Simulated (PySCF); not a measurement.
PySCF input (MN15/def2-TZVPD):

```python
from pyscf import gto, scf, dft

mol = gto.M(
    atom='''
    F    -1.17643994   -0.00568529   -0.08249748
    B     0.14184000    0.35971988    0.20792032
    O     1.23484493   -0.21842897   -0.03714054
    ''',
    basis='def2-tzvpd',
    charge=-1,
    spin=1,
    verbose=4,
)

mf = dft.UKS(mol, xc='mn15').density_fit(auxbasis='def2-universal-jkfit')
mf.grids.level = 4
mf.conv_tol = 1e-9
mf.max_cycle = 100
mf.max_memory = 1500
mf.kernel()
if not mf.converged:
    mf = mf.newton()
    mf.kernel(mf.make_rdm1())
for _ in range(2):
    mo, _, stable, _ = mf.stability(return_status=True)
    if stable:
        break
    mf.kernel(mf.make_rdm1(mo, mf.mo_occ))
mf.analyze()
```

Output:

```
PySCF version 2.14.0

[INPUT] verbose = 4
[INPUT] num. atoms = 3
[INPUT] num. electrons = 23
[INPUT] charge = -1
[INPUT] spin (= nelec alpha-beta = 2S) = 1
[INPUT] symmetry False subgroup None
[INPUT] Mole.unit = angstrom
[INPUT] Symbol           X                Y                Z      unit          X                Y                Z       unit  Magmom
[INPUT]  1 F     -1.176439940000  -0.005685290000  -0.082497480000 AA   -2.223149288600  -0.010743641039  -0.155897643167 Bohr   0.0
[INPUT]  2 B      0.141840000000   0.359719880000   0.207920320000 AA    0.268038753508   0.679772054761   0.392912460532 Bohr   0.0
[INPUT]  3 O      1.234844930000  -0.218428970000  -0.037140540000 AA    2.333518724008  -0.412770930971  -0.070185448718 Bohr   0.0

nuclear repulsion = 49.5569891995977
number of shells = 41
number of NR pGTOs = 162
number of NR cGTOs = 117
basis = def2-tzvpd
ecp = {}

******** <class 'pyscf.df.df_jk.DFUKS'> ********
method = DFUKS
initial guess = minao
damping factor = 0
level_shift factor = 0
DIIS = <class 'pyscf.scf.diis.CDIIS'>
diis_start_cycle = 1
diis_space = 8
diis_damp = 0
SCF conv_tol = 1e-09
SCF conv_tol_grad = None
SCF max_cycles = 100
direct_scf = False
number electrons alpha = 12  beta = 11
XC library pyscf.dft.libxc version 7.1.2
    S. Lehtola, C. Steigemann, M. J. T. Oliveira, and M. A. L. Marques,  SoftwareX 7, 1–5 (2018)
XC functionals = mn15
    H. S. Yu, X. He, S. L. Li, and D. G. Truhlar,  Chem. Sci. 7, 5032–5051 (2016)
    H. S. Yu, X. He, S. L. Li, and D. G. Truhlar,  Chem. Sci. 7, 5032–5051 (2016)
radial grids:
    Treutler-Ahlrichs [JCP 102, 346 (1995); DOI:10.1063/1.469408] (M4) radial grids

becke partition: Becke, JCP 88, 2547 (1988); DOI:10.1063/1.454033
pruning grids: <function nwchem_prune>
grids dens level: 4
symmetrized grids: False
atomic radii adjust function: <function treutler_atomic_radii_adjust>
small_rho_cutoff = 0
Set gradient conv threshold to 3.16228e-05
tot grids = 85200
******** <class 'pyscf.df.df.DF'> ********
auxbasis = def2-universal-jkfit
init E= -199.958909615698
  alpha nocc = 12  HOMO = -0.142843179157076  LUMO = 0.00869395118209937
  beta  nocc = 11  HOMO = -0.467059092761886  LUMO = -0.142843179157076

WARN: HOMO -0.142843179157076 >= LUMO -0.142843179157076

cycle= 1 E= -199.690449532163  delta_E= 0.268  |g|= 0.752  |ddm|= 1.18
[...]
  beta  nocc = 11  HOMO = -0.130081357558992  LUMO = 0.172529629892683
  HOMO = 0.0172311482837  LUMO = 0.172529629893  gap/eV = 4.22589
Extra cycle  E= -199.91254119775  delta_E= -3.1e-11  |g|= 4.83e-06  |ddm|= 0.000136
converged SCF energy = -199.91254119775  <S^2> = 0.75522806  2S+1 = 2.0052212
uhf_internal: lowest eigs of H = [0.1795175  0.22322956 0.25300203]
<class 'pyscf.df.df_jk.DFUKS'> wavefunction is stable in the internal stability analysis
**** SCF Summaries ****
Total Energy =                        -199.912541197750414
Nuclear Repulsion Energy =              49.556989199597730
One-electron Energy =                 -380.220213038125735
Two-electron Energy =                  130.750682640777597
Two-electron Coulomb Energy =          153.868472668487328
DFT Exchange-Correlation Energy =      -23.117790027709724
HOMO-LUMO gap [eV] =                     4.225886931381353
**** MO energy ****
                             alpha | beta                alpha | beta
MO #1   energy= -24.0694400320196  | -24.0679094646953  occ= 1 | 1
MO #2   energy= -18.5573142549361  | -18.5561651247905  occ= 1 | 1
MO #3   energy= -6.52481518562822  | -6.52096392768885  occ= 1 | 1
MO #4   energy= -1.01546269134405  | -1.01073089775502  occ= 1 | 1
MO #5   energy= -0.763090511707119 | -0.758608940330401 occ= 1 | 1
MO #6   energy= -0.373764835136573 | -0.364693786590056 occ= 1 | 1
MO #7   energy= -0.293744585293606 | -0.290301866558072 occ= 1 | 1
MO #8   energy= -0.293397869545783 | -0.286122086393012 occ= 1 | 1
MO #9   energy= -0.223091113450703 | -0.214586582054064 occ= 1 | 1
MO #10  energy= -0.144416154297293 | -0.143373078903312 occ= 1 | 1
MO #11  energy= -0.14373181387498  | -0.130081357558992 occ= 1 | 1
MO #12  energy= 0.0172311482837202 | 0.172529629892683  occ= 1 | 0
MO #13  energy= 0.183532650918181  | 0.229903791633849  occ= 0 | 0
MO #14  energy= 0.218632018409465  | 0.244844861226569  occ= 0 | 0
MO #15  energy= 0.224438228651148  | 0.265542738196711  occ= 0 | 0
MO #16  energy= 0.227182155666197  | 0.267745344230428  occ= 0 | 0
MO #17  energy= 0.266921851817595  | 0.282947894237342  occ= 0 | 0
MO #18  energy= 0.272952190771925  | 0.299479932901604  occ= 0 | 0
MO #19  energy= 0.299561168606389  | 0.325428640809569  occ= 0 | 0
MO #20  energy= 0.310009388353972  | 0.334371827823959  occ= 0 | 0
MO #21  energy= 0.313702458461877  | 0.340931955981895  occ= 0 | 0
MO #22  energy= 0.343174726011586  | 0.370412240654685  occ= 0 | 0
MO #23  energy= 0.367796871518419  | 0.387991939024782  occ= 0 | 0
MO #24  energy= 0.38645392806978   | 0.393266818395319  occ= 0 | 0
MO #25  energy= 0.407419634472962  | 0.417524604653912  occ= 0 | 0
MO #26  energy= 0.417526004262359  | 0.426460556342687  occ= 0 | 0
MO #27  energy= 0.417828452512313  | 0.447243024496682  occ= 0 | 0
MO #28  energy= 0.472736077717911  | 0.483558969227446  occ= 0 | 0
MO #29  energy= 0.478178257689912  | 0.487370966175104  occ= 0 | 0
MO #30  energy= 0.503291469496606  | 0.506473526243631  occ= 0 | 0
MO #31  energy= 0.544742956045127  | 0.545425607057638  occ= 0 | 0
MO #32  energy= 0.577482789679873  | 0.584213484797928  occ= 0 | 0
MO #33  energy= 0.675699045133893  | 0.674043134870205  occ= 0 | 0
MO #34  energy= 0.689964534952316  | 0.688235646963723  occ= 0 | 0
MO #35  energy= 0.696962040669271  | 0.720643057893773  occ= 0 | 0
MO #36  energy= 0.724585778799     | 0.727588123112621  occ= 0 | 0
MO #37  energy= 0.756294996839969  | 0.750780449947258  occ= 0 | 0
MO #38  energy= 0.765913753410314  | 0.770237112053201  occ= 0 | 0
MO #39  energy= 0.804373739232321  | 0.800480027209497  occ= 0 | 0
MO #40  energy= 0.810493864326472  | 0.805343215586604  occ= 0 | 0
MO #41  energy= 0.829609112424312  | 0.812426007448151  occ= 0 | 0
MO #42  energy= 0.846456595975     | 0.842455178740901  occ= 0 | 0
MO #43  energy= 0.850504458621388  | 0.850609270976114  occ= 0 | 0
MO #44  energy= 0.851948035535903  | 0.886787702817738  occ= 0 | 0
MO #45  energy= 0.869965443040687  | 0.914833103964305  occ= 0 | 0
MO #46  energy= 0.946296076774189  | 0.957520962004434  occ= 0 | 0
MO #47  energy= 0.986628724751874  | 1.00735661678345   occ= 0 | 0
MO #48  energy= 1.04501318142681   | 1.05175104141393   occ= 0 | 0
MO #49  energy= 1.05987890801802   | 1.05438085406794   occ= 0 | 0
MO #50  energy= 1.10175961698406   | 1.16222317160442   occ= 0 | 0
MO #51  energy= 1.1750131907488    | 1.19556594272222   occ= 0 | 0
MO #52  energy= 1.19077724463021   | 1.20166270407031   occ= 0 | 0
MO #53  energy= 1.23220669651634   | 1.24461986577959   occ= 0 | 0
MO #54  energy= 1.25075663762609   | 1.28473745961918   occ= 0 | 0
MO #55  energy= 1.29840309166507   | 1.30447273085574   occ= 0 | 0
MO #56  energy= 1.3404281214703    | 1.36336508397612   occ= 0 | 0
MO #57  energy= 1.43196653905129   | 1.44514560845389   occ= 0 | 0
MO #58  energy= 1.47947558027872   | 1.50117109296133   occ= 0 | 0
MO #59  energy= 1.57845399534828   | 1.59632404289989   occ= 0 | 0
MO #60  energy= 1.76286052868704   | 1.75359407494694   occ= 0 | 0
MO #61  energy= 1.84104330131346   | 1.89253497399984   occ= 0 | 0
MO #62  energy= 1.86433743309183   | 1.92176383137856   occ= 0 | 0
MO #63  energy= 1.92954226265075   | 1.94506103081844   occ= 0 | 0
MO #64  energy= 1.9840481951579    | 2.02684163133128   occ= 0 | 0
MO #65  energy= 2.00250166842351   | 2.05928881315648   occ= 0 | 0
MO #66  energy= 2.06304985602442   | 2.12009277668299   occ= 0 | 0
MO #67  energy= 2.06630327394222   | 2.16649009642177   occ= 0 | 0
MO #68  energy= 2.07500520696468   | 2.21683081158646   occ= 0 | 0
MO #69  energy= 2.14788745200017   | 2.26875651260122   occ= 0 | 0
MO #70  energy= 2.16485783690377   | 2.27441488305035   occ= 0 | 0
MO #71  energy= 2.2723070001465    | 2.4122495235702    occ= 0 | 0
MO #72  energy= 2.38278744205229   | 2.43996039429205   occ= 0 | 0
MO #73  energy= 2.45807204710108   | 2.49222061665724   occ= 0 | 0
MO #74  energy= 2.53356332516364   | 2.56410187732772   occ= 0 | 0
MO #75  energy= 2.63969817324899   | 2.69569467899978   occ= 0 | 0
MO #76  energy= 2.66674642167798   | 2.72991821848413   occ= 0 | 0
MO #77  energy= 2.72120668779268   | 2.8024306949253    occ= 0 | 0
MO #78  energy= 2.76811916338568   | 2.80278497981717   occ= 0 | 0
MO #79  energy= 2.88878728185542   | 2.95707607933527   occ= 0 | 0
MO #80  energy= 3.01790878498644   | 3.04848864524602   occ= 0 | 0
MO #81  energy= 3.05398709168405   | 3.07508794649377   occ= 0 | 0
MO #82  energy= 3.11759784111906   | 3.14150281413995   occ= 0 | 0
MO #83  energy= 3.27425046160201   | 3.29977217395607   occ= 0 | 0
MO #84  energy= 3.36831882352891   | 3.39836388712127   occ= 0 | 0
MO #85  energy= 3.64400629645567   | 3.64111651305781   occ= 0 | 0
MO #86  energy= 3.66555450783434   | 3.6707818444459    occ= 0 | 0
MO #87  energy= 3.78904353923129   | 3.81415831847374   occ= 0 | 0
MO #88  energy= 4.08197733589013   | 4.11340499622334   occ= 0 | 0
MO #89  energy= 4.18059913183256   | 4.18162108505701   occ= 0 | 0
MO #90  energy= 4.85464482639474   | 4.85560152014259   occ= 0 | 0
MO #91  energy= 5.32520995373361   | 5.32380316895764   occ= 0 | 0
MO #92  energy= 5.33258474934124   | 5.33076111404652   occ= 0 | 0
MO #93  energy= 5.57451058806114   | 5.57791535381025   occ= 0 | 0
MO #94  energy= 5.60750489852215   | 5.61167629368078   occ= 0 | 0
MO #95  energy= 5.81398110829003   | 5.81609744759833   occ= 0 | 0
MO #96  energy= 5.94429610989905   | 5.95894320678341   occ= 0 | 0
MO #97  energy= 6.0737925996295    | 6.07876410178384   occ= 0 | 0
MO #98  energy= 6.5656048589659    | 6.56786844534679   occ= 0 | 0
MO #99  energy= 6.58497772119947   | 6.58743476514813   occ= 0 | 0
MO #100 energy= 6.83606636400556   | 6.8332762245501    occ= 0 | 0
MO #101 energy= 6.89129734432152   | 6.89877992958254   occ= 0 | 0
MO #102 energy= 6.97224984303434   | 6.97146427170667   occ= 0 | 0
MO #103 energy= 6.97439090729651   | 6.97273838191272   occ= 0 | 0
MO #104 energy= 7.04040028868589   | 7.03917286419322   occ= 0 | 0
```
